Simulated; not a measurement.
Values are calculated unless marked as measured or tabulated.
Yb2+, 68 electrons, occupied as [Kr] 4d10 4f14 5s2 5p5 5f1 (not the ground configuration). Code: a radial shooting solver on a logarithmic mesh with Libxc functionals. Model: scalar-relativistic Kohn-Sham, revPBE, spin-unpolarised, spherical densities, point nucleus.

Normalised radial functions P(r) = r R(r), r in bohr:

```
   r/bohr * 5p (the largest magnitude, 0.974, reaches the edge; | marks zero)
0.0009891                             *
 0.001373                             *
 0.001891                             *
 0.002604                             *
 0.003615                             *
 0.004978                             |*
 0.006855                             |*
 0.009517                             |*
  0.01311                             | *
  0.01805                             |  *
  0.02485                             |    *
   0.0345                             |     *
  0.04751                             |     *
  0.06543                             |   *
  0.09083                            *|
   0.1251                      *      |
   0.1723                    *        |
   0.2391                            *|
   0.3293                             |         *
   0.4535                             |            *
   0.6296                            *|
    0.867          *                  |
    1.194  *                          |
    1.657       *                     |
    2.283                  *          |
    3.143                          *  |
    4.364                             *
    6.009                             *
    8.275                             *
    11.49                             *
    15.82                             *
```

5p: eigenvalue -50.795 eV, 3 radial nodes at r = 0.0847, 0.247, 0.623 bohr, <r> = 1.40 bohr, 90 % of the charge inside 2.06 bohr.

Time and hardware: the run behind this took 0.24 s on one thread (processor not recorded).
